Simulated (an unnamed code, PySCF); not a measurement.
Lewis adduct: BGeH5 (SMILES [BH2][GeH3]) (first 7 atoms) with H2O (SMILES O); geometry from B3LYP-D3(BJ)/def2-TZVP.
(charge 0, multiplicity 1):
```xyz
10

B      1.2228     0.2876     0.8022
Ge    -0.6192    -0.0185    -0.1290
H      2.0332    -0.5662     0.5876
H      1.6274     1.4131     0.7644
H     -0.5644     0.0266    -1.6702
H     -1.2459    -1.3967     0.2370
H     -1.7065     1.0102     0.2943
O      0.9414     0.0806     2.4767
H      0.5703    -0.7957     2.6521
H      0.3058     0.7356     2.7976
```

Monomers are frozen at their geometry in the pair; levels with a basis set take the counterpoise correction.

Frozen-core correlation. Filled d and f shells under p-block atoms count as core. CBS: X⁻³ extrapolation of the correlation energy, Hartree–Fock from the larger set.

Run with the unnamed code; PySCF for the dispersion terms. Values without a source in brackets are computed.

The comparison value is -24.57 kcal/mol (MP2/CBS(aug-cc-pVDZ, aug-cc-pVTZ) + ΔCCSD(T)/aug-cc-pVDZ). It is a level with limits of its own, not the exact answer.

Task: Order these levels by how close they come to the comparison value for the interaction energy, closest first: BHLYP-D3(BJ)/def2-TZVPPD, CCSD(T)/aug-cc-pVDZ, PBE-D4/def2-TZVPPD, B2PLYP/def2-TZVPPD, PBE/def2-TZVPPD. Give each level's value less the comparison value.

Result: BHLYP-D3(BJ)/def2-TZVPPD (-0.49 kcal/mol), B2PLYP/def2-TZVPPD (1.13 kcal/mol), PBE/def2-TZVPPD (-1.88 kcal/mol), PBE-D4/def2-TZVPPD (-3.20 kcal/mol), CCSD(T)/aug-cc-pVDZ (3.97 kcal/mol)
